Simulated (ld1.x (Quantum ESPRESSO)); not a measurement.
# Building the PAW potential for Sc (PBE, scalar-relativistic).

ld1.x (Quantum ESPRESSO) 7.5 was run on this input:

```
&input
   title='Sc', zed=21., rel=1, dft='PBE', iswitch=3,
   config='[Ar] 3d1 4s1 4p0',
   nld=3, rlderiv=2.20, eminld=-7.0, emaxld=5.0, deld=0.02
 /
 &inputp
   pseudotype=3, lpaw=.true., tm=.true., lloc=-1, rcloc=1.55,
   nlcc=.true., new_core_ps=.true., rcore=1.65,
   which_augfun='PSQ', rmatch_augfun=1.40,
   file_pseudopw='Sc.UPF', file_wfcaegen='ae.wfc', file_wfcncgen='nc.wfc', file_beta='beta', file_chi='chi', file_wfcusgen='us.wfc'
 /
6
3S  1  0   2.00   0.00  1.40  1.70  0.0
4S  2  0   1.00   0.00  1.40  1.70  0.0
3P  2  1   6.00   0.00  1.55  1.85  0.0
4P  3  1   0.00   0.00  1.55  1.85  0.0
3D  3  2   1.00   0.00  1.60  2.00  0.0
3D  3  2   0.00  -0.40  1.60  2.00  0.0
 &test
   configts(1)='3s2 3p6 3d1 4s1 4p0'
 /
```

Command:

```bash
ld1.x < Sc.in > Sc.out
```

Output (shortened: banner, matrices, multipoles, cross overlaps and the repeated all-electron block are left out):

```
Program LD1 v.7.5
     --------------------------- All-electron run ----------------------------

     Sc
     scalar relativistic calculation

     atomic number is 21.00
     dft =PBE   lsd =0 sic =0 latt =0  beta=0.20 tr2=1.0E-14
     Exchange-correlation= PBE
                           (   1   4   3   4   0   0   0)
     mesh =1173 r(mesh) = 100.03074 a.u. xmin = -7.00 dx = 0.01250
     1 Ry =  13.60569312 eV, c = 137.03599908

     n l     nl                  e(Ry)          e(Ha)          e(eV)
     1 0     1S 1( 2.00)      -323.7169      -161.8584     -4404.3926
     2 0     2S 1( 2.00)       -35.3774       -17.6887      -481.3345
     2 1     2P 1( 6.00)       -29.0522       -14.5261      -395.2756
     3 0     3S 1( 2.00)        -4.5596        -2.2798       -62.0368
     3 1     3P 1( 6.00)        -2.9855        -1.4928       -40.6203
     3 2     3D 1( 1.00)        -0.7326        -0.3663        -9.9674
     4 0     4S 1( 1.00)        -0.7150        -0.3575        -9.7275
     4 1     4P 1( 0.00)        -0.4645        -0.2323        -6.3204

     final scf error:  5.1E-15 reached in  25 iterations

     Etot =   -1527.608007 Ry,    -763.804003 Ha,  -20784.165754 eV

     Ekin =    1539.240863 Ry,     769.620431 Ha,   20942.438819 eV
     Encl =   -3618.845343 Ry,   -1809.422672 Ha,  -49236.899203 eV
     Eh   =     629.436303 Ry,     314.718151 Ha,    8563.917178 eV
     Exc  =     -77.439829 Ry,     -38.719914 Ha,   -1053.622548 eV

     normalization and overlap integrals

     s(1S/1S) =  1.000000  <r> =   0.0730  <r2> =    0.0072  r(max) =   0.0476
     s(2S/2S) =  1.000000  <r> =   0.3435  <r2> =    0.1396  r(max) =   0.2845
     s(2P/2P) =  1.000000  <r> =   0.3077  <r2> =    0.1169  r(max) =   0.2329
     s(3S/3S) =  1.000000  <r> =   1.0748  <r2> =    1.3326  r(max) =   0.9213
     s(3P/3P) =  1.000000  <r> =   1.1673  <r2> =    1.6054  r(max) =   0.9685
     s(3D/3D) =  1.000000  <r> =   1.7004  <r2> =    3.7951  r(max) =   1.0974
     s(4S/4S) =  1.000000  <r> =   3.3688  <r2> =   12.8924  r(max) =   2.9095
     s(4P/4P) =  1.000000  <r> =   4.1471  <r2> =   19.6051  r(max) =   3.5537

     ------------------------ End of All-electron run ------------------------

     --------------------- Generating PAW atomic setup --------------------

      Generating local potential from pseudized AE potential:
      Matching radius rcloc =   1.5500

      Local pseudo, rcloc= 1.538 Estimated cut-off energy=    10.18 Ry

      Computing core charge for nlcc:

       r > 1.66 : true rho core
      Core charge pseudized with two Bessel functions
      Integrated core pseudo-charge :   0.00
      Wfc-us  3S rcutus= 1.700  Estimated cut-off energy=    18.53 Ry
      Wfc-us  4S rcutus= 1.700  Estimated cut-off energy=    37.58 Ry
      Wfc-us  3P rcutus= 1.832  Estimated cut-off energy=    24.91 Ry
      Wfc-us  4P rcutus= 1.832  Estimated cut-off energy=    46.28 Ry
      Wfc-us  3D rcutus= 2.025  Estimated cut-off energy=    28.03 Ry
      Wfc-us  3D rcutus= 2.025  Estimated cut-off energy=    30.30 Ry

     Required augmentation: PSQ   radius:    1.400000

     Q pseudized with Bessel functions
     Expected ecutrho=     199.7914 due to l1=  2   l2=  2

     Estimated PAW energy = -156.120396 Ryd

     ------------------- End of pseudopotential generation -------------------

     Computing logarithmic derivative in   2.19624
     Computing logarithmic derivative in   2.19624
     Computing the partial wave expansion
     R is outside the sphere for l=    0 j= 0.00
     R is outside the sphere for l=    0 j= 0.00
     R is outside the sphere for l=    1 j= 0.00
     R is outside the sphere for l=    1 j= 0.00
     R is outside the sphere for l=    2 j= 0.00
     R is outside the sphere for l=    2 j= 0.00

     ---------------------- Testing the pseudopotential ----------------------

     Sc
     scalar relativistic calculation

     atomic number is 21.00   valence charge is 11.00
     dft = SLA  PW   PBX  PBC   lsd =0 sic =0 latt =0  beta=0.20 tr2=1.0E-14
     mesh =1173 r(mesh) = 100.03074 xmin = -7.00 dx = 0.01250

     n l     nl             e AE (Ry)        e PS (Ry)    De AE-PS (Ry)
     1 0     3S   1( 2.00)       -4.55962       -4.55959       -0.00003
     2 1     3P   1( 6.00)       -2.98553       -2.98551       -0.00002
     3 2     3D   1( 1.00)       -0.73259       -0.73257       -0.00002
     2 0     4S   1( 1.00)       -0.71496       -0.71495       -0.00001
     3 1     4P   1( 0.00)       -0.46454       -0.46454       -0.00001

     eps = 7.5E-15  iter = 13

     Etot =   -1527.608007 Ry,    -763.804003 Ha,  -20784.165754 eV
     Etotps =  -156.120390 Ry,     -78.060195 Ha,   -2124.126119 eV

     Ekin =     110.858679 Ry,      55.429340 Ha,    1508.309173 eV
     Encl =    -257.372369 Ry,    -128.686184 Ha,   -3501.729468 eV
     Ehrt =      67.833196 Ry,      33.916598 Ha,     922.917646 eV
     Ecxc =     -77.439897 Ry,     -38.719948 Ha,   -1053.623471 eV
     (Ecc =      -0.000877 Ry,      -0.000438 Ha,      -0.011931 eV)

     ---------------------- End of pseudopotential test ----------------------
```

The ghost test of this file was not conclusive. Its overlap operator is not positive definite in a basis up to 400 Ry (lowest eigenvalue p -835.02), so the file is unfit for use: the generalised eigenproblem breaks down once the basis is large enough, and its test numbers describe a broken file.

Generation and configuration tests took about 2.5 s on one core of a shared server CPU.

Transferability test of the new file with ld1.x, input:

```
&input
   title='Sc', zed=21., rel=1, dft='PBE', iswitch=2,
   config='[Ar] 3d1 4s1 4p0'
 /
 &test
   file_pseudo='Sc.UPF', nconf=8,
   configts(1)='3s2 3p6 3d1 4s1 4p0',
   configts(2)='3s2 3p6 3d1 4s2 4p0',
   configts(3)='3s2 3p6 3d1 4s0 4p0',
   configts(4)='3s2 3p6 3d0 4s0 4p0',
   configts(5)='3s2 3p6 3d1 4s1.5 4p0',
   configts(6)='3s2 3p6 3d1 4s1 4p1',
   configts(7)='3s2 3p6 3d1.5 4s1.5 4p0',
   configts(8)='3s2 3p6 3d1 4s0 4p2'
 /
```

```bash
ld1.x < Sc.test.in > Sc.test.out
```

Pseudopotential blocks of its output, shortened (energy terms left out):

```
     ---------------------- Testing the pseudopotential ----------------------

     n l     nl             e AE (Ry)        e PS (Ry)    De AE-PS (Ry)
     1 0     3S   1( 2.00)       -4.55962       -4.55959       -0.00003
     2 1     3P   1( 6.00)       -2.98553       -2.98551       -0.00002
     3 2     3D   1( 1.00)       -0.73259       -0.73257       -0.00002
     2 0     4S   1( 1.00)       -0.71496       -0.71495       -0.00001
     3 1     4P   1( 0.00)       -0.46454       -0.46454       -0.00001

     eps = 9.8E-15  iter = 12

     Etot =   -1527.608007 Ry,    -763.804003 Ha,  -20784.165754 eV
     Etotps =  -156.120390 Ry,     -78.060195 Ha,   -2124.126119 eV

     ---------------------- End of pseudopotential test ----------------------

          ---------------------- Testing the pseudopotential ----------------------

     n l     nl             e AE (Ry)        e PS (Ry)    De AE-PS (Ry)
     1 0     3S   1( 2.00)       -4.04529       -4.04564        0.00035
     2 1     3P   1( 6.00)       -2.47136       -2.47171        0.00035
     3 2     3D   1( 1.00)       -0.23765       -0.23784        0.00020
     2 0     4S   1( 2.00)       -0.30744       -0.30742       -0.00002
     3 1     4P   1( 0.00)       -0.10784       -0.09954       -0.00830  !

     eps = 8.1E-15  iter = 17

     Etot =   -1528.114898 Ry,    -764.057449 Ha,  -20791.062353 eV
     Etotps =  -156.627304 Ry,     -78.313652 Ha,   -2131.023032 eV
     dEtot_ae =      -0.506891 Ry
     dEtot_ps =      -0.506914 Ry,   Delta E=       0.000023 Ry

     ---------------------- End of pseudopotential test ----------------------

          ---------------------- Testing the pseudopotential ----------------------

     n l     nl             e AE (Ry)        e PS (Ry)    De AE-PS (Ry)
     1 0     3S   1( 2.00)       -5.17445       -5.17543        0.00098
     2 1     3P   1( 6.00)       -3.59787       -3.59888        0.00101
     3 2     3D   1( 1.00)       -1.31651       -1.31710        0.00059
     2 0     4S   1( 0.00)       -1.16788       -1.16793        0.00005
     3 1     4P   1( 0.00)       -0.86361       -0.87294        0.00932  !

     eps = 5.3E-15  iter = 25

     Etot =   -1526.669560 Ry,    -763.334780 Ha,  -20771.397535 eV
     Etotps =  -155.181880 Ry,     -77.590940 Ha,   -2111.357036 eV
     dEtot_ae =       0.938447 Ry
     dEtot_ps =       0.938510 Ry,   Delta E=      -0.000064 Ry

     ---------------------- End of pseudopotential test ----------------------

          ---------------------- Testing the pseudopotential ----------------------

     n l     nl             e AE (Ry)        e PS (Ry)    De AE-PS (Ry)
     1 0     3S   1( 2.00)       -6.35247       -6.38952        0.03705  !
     2 1     3P   1( 6.00)       -4.74819       -4.78371        0.03551  !
     3 2     3D   1( 0.00)       -2.37412       -2.40347        0.02935  !
     2 0     4S   1( 0.00)       -1.83203       -1.83762        0.00560  !
     3 1     4P   1( 0.00)       -1.44936       -1.60586        0.15650  !

     eps = 8.0E-15  iter = 45

     Etot =   -1524.841626 Ry,    -762.420813 Ha,  -20746.527220 eV
     Etotps =  -153.341615 Ry,     -76.670807 Ha,   -2086.318952 eV
     dEtot_ae =       2.766381 Ry
     dEtot_ps =       2.778776 Ry,   Delta E=      -0.012394 Ry

     ---------------------- End of pseudopotential test ----------------------

          ---------------------- Testing the pseudopotential ----------------------

     n l     nl             e AE (Ry)        e PS (Ry)    De AE-PS (Ry)
     1 0     3S   1( 2.00)       -4.28876       -4.28882        0.00007
     2 1     3P   1( 6.00)       -2.71495       -2.71502        0.00007
     3 2     3D   1( 1.00)       -0.47295       -0.47300        0.00005
     2 0     4S   1( 1.50)       -0.50481       -0.50480       -0.00001
     3 1     4P   1( 0.00)       -0.27901       -0.28355        0.00454

     eps = 5.8E-15  iter = 28

     Etot =   -1527.912469 Ry,    -763.956235 Ha,  -20788.308178 eV
     Etotps =  -156.424866 Ry,     -78.212433 Ha,   -2128.268730 eV
     dEtot_ae =      -0.304463 Ry
     dEtot_ps =      -0.304476 Ry,   Delta E=       0.000014 Ry

     ---------------------- End of pseudopotential test ----------------------
```

The test run then stopped with an error in new_paw_hamiltonian: “negative rho”.
